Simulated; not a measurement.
Hg II, configuration [Xe] 4f14 5d10 6p(1/2: 1, 3/2: 0) (not the ground configuration).

Calculated with a radial shooting solver on a logarithmic mesh with Libxc functionals: Dirac Kohn-Sham, relativistic LDA (MacDonald-Vosko exchange, VWN5 correlation), spin-unpolarised, spherical densities, finite nucleus; Fermi nuclear charge, rms radius 5.4648 fm.

Energy parts (Ry):
total: -39210.6446
kinetic: 45017.2096
electron-nucleus: -98770.1916
Hartree: 15184.8857
exchange-correlation: -642.5483

Orbitals (lengths in bohr, moments of r in powers of bohr; <r^-3> diverges for s and p1/2; r(90%) holds 90 % of the orbital's charge):
orbital  occ.  eigenvalue (Ry)  <r^-3>  r(90%)
1s1/2       2        -6056.823       -  0.0305
2s1/2       2        -1074.580       -   0.109
2p1/2       2        -1032.168       -  0.0954
2p3/2       4        -890.9814   21240   0.107
3s1/2       2        -255.7021       -   0.266
3p1/2       2        -236.3806       -   0.258
3p3/2       4        -205.0754    4965   0.279
3d3/2       4        -172.7754   871.5   0.253
3d5/2       6        -166.0263   719.7   0.259
4s1/2       2        -56.75687       -   0.575
4p1/2       2        -48.43496       -   0.585
4p3/2       4        -40.85362    1205   0.633
4d3/2       4        -27.15872   190.5   0.661
4d5/2       6        -25.73741   153.7   0.678
5s1/2       2         -9.41167       -    1.29
4f5/2       6         -8.03081   32.71   0.767
4f7/2       8         -7.72262   31.04   0.777
5p1/2       2         -6.64693       -    1.41
5p3/2       4         -5.30363   209.4    1.55
5d3/2       4         -1.58623   19.40    2.20
5d5/2       6         -1.44659   15.00    2.30
6p1/2       1         -0.69085       -    4.62
6p3/2       0         -0.59341   14.93    5.11

The highest occupied level is 6p1/2 at -9.400 eV. The electron density at the nucleus is 2.288e+06 e/bohr^3. Summed over all electrons, <r^2> = 53.96 bohr^2, which gives a Langevin (diamagnetic) susceptibility term of -42.7 x 10^-6 cm^3/mol. The density falls to 0.001 e/bohr^3 at r = 4.15 bohr.

Cost: the calculation behind this took 0.23 s (wall time) on one thread (processor not recorded).
